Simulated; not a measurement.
The aim was a calculation of C$_{4}$H$_{8}$O, charge +1, doublet, at a GFN2-xTB geometry (a state made from the parent by changing its charge; the spin is typed, not shown lowest) with MP2/STO-3G.

The program was given this input:
Input:
```yaml
crystal:
  periodic: [false, false, false]
  atoms:
    - {symbol: C, position_ang: [1.91351768, 0.21749610, -0.22369565]}
    - {symbol: C, position_ang: [0.77262910, -0.13114560, 0.67792091]}
    - {symbol: C, position_ang: [-0.57915917, -0.15273309, -0.13721971]}
    - {symbol: C, position_ang: [-1.65304318, 0.51825461, 0.65360187]}
    - {symbol: O, position_ang: [-0.64923510, -0.64027901, -1.20287940]}
    - {symbol: H, position_ang: [2.82568448, 0.20304250, 0.38990135]}
    - {symbol: H, position_ang: [1.86447241, 1.23878086, -0.60930430]}
    - {symbol: H, position_ang: [2.01854194, -0.47851806, -1.05308543]}
    - {symbol: H, position_ang: [0.82127124, -1.17079016, 1.02563620]}
    - {symbol: H, position_ang: [0.69220200, 0.54344119, 1.52918544]}
    - {symbol: H, position_ang: [-1.45454906, 1.59086535, 0.69856530]}
    - {symbol: H, position_ang: [-1.69323790, 0.13859351, 1.67376209]}
    - {symbol: H, position_ang: [-2.60417093, 0.34558490, 0.14473006]}
basis:
  gaussian:
    orbitals: STO-3G
total_charge: 1
magnetization: {spin_polarized: true, initial_magnetization: 2}
correlation: {method: mp2}
```

Output, abridged:

```
Error: a molecule whose nuclei and cores have a total charge of 40 cannot have a net charge of 1 together with 2 unpaired electrons
```

Question: Diagnose this run.

Answer: initial_magnetization was given the multiplicity, not the unpaired electrons. The program stops before any SCF cycle: `Error: a molecule whose nuclei and cores have a total charge of 40 cannot have a net charge of 1 together with 2 unpaired electrons`. Mend: 1.
```diff
 total_charge: 1
-magnetization: {spin_polarized: true, initial_magnetization: 2}
+magnetization: {spin_polarized: true, initial_magnetization: 1}
 correlation: {method: mp2}
```
The mended run converges to -228.11866 Eh.
